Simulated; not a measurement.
The numbers below are computed, except where a source is named.
Sn, configuration [Kr] 4d9 5s2 5p2 5d1 (not the ground configuration). Level of theory: Dirac Kohn-Sham, PBE, spin-unpolarised, spherical densities, finite nucleus; open shells are shared between the two j in proportion to 2j + 1; Fermi nuclear charge, rms radius 4.6519 fm (a radial shooting solver on a logarithmic mesh with Libxc functionals).

Unscreened Slater integrals over Kohn-Sham orbitals (hartree). Large and small components are both included.

| integral | value |
|---|---|
| F0(5d5/2,5d5/2) | 0.11448 |
| F2(5d5/2,5d5/2) | 0.053999 |
| F4(5d5/2,5d5/2) | 0.033858 |
| F0(5d5/2,5d3/2) | 0.11527 |
| F2(5d5/2,5d3/2) | 0.054297 |
| G2(5d5/2,5d3/2) | 0.054292 |
| G4(5d5/2,5d3/2) | 0.034026 |
| F0(5d5/2,5p3/2) | 0.15405 |
| F2(5d5/2,5p3/2) | 0.045514 |
| G1(5d5/2,5p3/2) | 0.039455 |
| G3(5d5/2,5p3/2) | 0.023542 |
| F0(5d5/2,5p1/2) | 0.15463 |
| G3(5d5/2,5p1/2) | 0.021747 |
| F0(5d3/2,5d3/2) | 0.11608 |
| F2(5d3/2,5d3/2) | 0.054616 |
| F0(5d3/2,5p3/2) | 0.15618 |
| F2(5d3/2,5p3/2) | 0.046991 |
| G1(5d3/2,5p3/2) | 0.041480 |
| G3(5d3/2,5p3/2) | 0.024730 |
| F0(5d3/2,5p1/2) | 0.15680 |
| G1(5d3/2,5p1/2) | 0.038242 |
| F0(5p3/2,5p3/2) | 0.32236 |
| F2(5p3/2,5p3/2) | 0.17157 |
| F0(5p3/2,5p1/2) | 0.32854 |
| G2(5p3/2,5p1/2) | 0.17430 |
| F0(5p1/2,5p1/2) | 0.33517 |

Time and hardware: the calculation behind this took 0.18 s on one thread (processor not recorded).
